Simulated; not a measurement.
Reaction (substitution at a C–S bond): `CSC(N)F` + `[OH][Ge]([F])([F])[F]` → `C[O][Ge]([F])([F])[F]` + `NC(F)S`

Program: an electronic-structure code. Geometries: PBE0-D4/def2-TZVP. ΔE: electronic, gas phase. CCSD(T)/CBS is the MP2 limit (def2-TZVPP, def2-QZVPP) plus CCSD(T) − MP2 in def2-TZVPP, frozen cores. Functionals use def2-TZVPP. B3LYP here is the variant with VWN-RPA as its local correlation; programs differ in this. For Ge outer-core shells are correlated without core-valence functions, which leaves a few kJ/mol of doubt a bond. Scalar relativity is left out up to krypton. One conformer a species, not always the lowest.

```json
{"level": "PBE-D4", "ΔE (kcal/mol)": "15.5", "difference from CCSD(T)/CBS": "-0.5"}
{"level": "r2SCAN-D4", "ΔE (kcal/mol)": "15.6", "difference from CCSD(T)/CBS": "-0.4"}
{"level": "PBE0-D4", "ΔE (kcal/mol)": "15.7", "difference from CCSD(T)/CBS": "-0.3"}
{"level": "B3LYP-D4", "ΔE (kcal/mol)": "14.2", "difference from CCSD(T)/CBS": "-1.8"}
{"level": "ωB97X-V", "ΔE (kcal/mol)": "14.9", "difference from CCSD(T)/CBS": "-1.1"}
{"level": "ωB97M-V", "ΔE (kcal/mol)": "15.6", "difference from CCSD(T)/CBS": "-0.4"}
{"level": "B2PLYP", "ΔE (kcal/mol)": "14.9", "difference from CCSD(T)/CBS": "-1.1"}
{"level": "PBE", "ΔE (kcal/mol)": "15.3", "difference from CCSD(T)/CBS": "-0.7"}
{"level": "r2SCAN", "ΔE (kcal/mol)": "15.6", "difference from CCSD(T)/CBS": "-0.4"}
{"level": "PBE0", "ΔE (kcal/mol)": "15.5", "difference from CCSD(T)/CBS": "-0.5"}
{"level": "B3LYP", "ΔE (kcal/mol)": "13.9", "difference from CCSD(T)/CBS": "-2.1"}
{"level": "HF/def2-TZVPP", "ΔE (kcal/mol)": "12.4", "difference from CCSD(T)/CBS": "-3.6"}
{"level": "MP2/def2-TZVPP", "ΔE (kcal/mol)": "16.9", "difference from CCSD(T)/CBS": "0.9"}
{"level": "SCS-MP2/def2-TZVPP", "ΔE (kcal/mol)": "15.4", "difference from CCSD(T)/CBS": "-0.6"}
{"level": "CCSD/def2-TZVPP", "ΔE (kcal/mol)": "14.6", "difference from CCSD(T)/CBS": "-1.4"}
{"level": "CCSD(T)/def2-TZVPP", "ΔE (kcal/mol)": "15.0", "difference from CCSD(T)/CBS": "-1.0"}
{"level": "HF/def2-QZVPP", "ΔE (kcal/mol)": "12.3", "difference from CCSD(T)/CBS": "-3.7"}
{"level": "MP2/def2-QZVPP", "ΔE (kcal/mol)": "17.4", "difference from CCSD(T)/CBS": "1.4"}
{"level": "SCS-MP2/def2-QZVPP", "ΔE (kcal/mol)": "15.9", "difference from CCSD(T)/CBS": "-0.1"}
{"level": "HF/CBS(def2)", "ΔE (kcal/mol)": "12.3", "difference from CCSD(T)/CBS": "-3.7"}
{"level": "MP2/CBS(def2)", "ΔE (kcal/mol)": "17.9", "difference from CCSD(T)/CBS": "1.9"}
{"level": "CCSD/CBS(def2)", "ΔE (kcal/mol)": "15.5", "difference from CCSD(T)/CBS": "-0.5"}
{"level": "CCSD(T)/CBS", "ΔE (kcal/mol)": "16.0", "difference from CCSD(T)/CBS": "0"}
```

Largest T1 diagnostic among the species: 0.012.

In def2-TZVPP, CCSD(T) changes the Hartree–Fock value by +2.6 kcal/mol (the triples alone add +0.4 kcal/mol) and MP2 changes it by +4.6 kcal/mol.

CCSD(T)/CBS has its own doubt, a few kJ/mol and more with outer-core shells, so smaller differences from it don't rank the levels.

Wall-clock times of runs on species here (6 to 11 atoms): PBE-D4/def2-TZVPP single point (4 runs), 1.5 to 17 s each on 2 to 4 threads; B3LYP-D4/def2-TZVPP single point (4 runs), 2.4 to 26 s each on 2 to 4 threads; wB97X-V/def2-TZVPP single point (4 runs), 4.5 to 27 s each on 2 to 4 threads; wB97M-V/def2-TZVPP single point (4 runs), 6.5 to 34 s each on 2 to 4 threads; PBE0-D4/def2-TZVP relaxation (4 runs), 17 s to 2.1 min each on 2 to 4 threads, plus one NVIDIA H100 GPU for one of the runs; CCSD(T)/def2-TZVPP single point (4 runs), 62 to 81 s each on 2 to 4 threads, plus one NVIDIA H100 GPU for one of the runs. They ran on various Arm Neoverse and Intel Xeon processors (where recorded). Some hosts and some GPUs were shared, and the program was a development build.
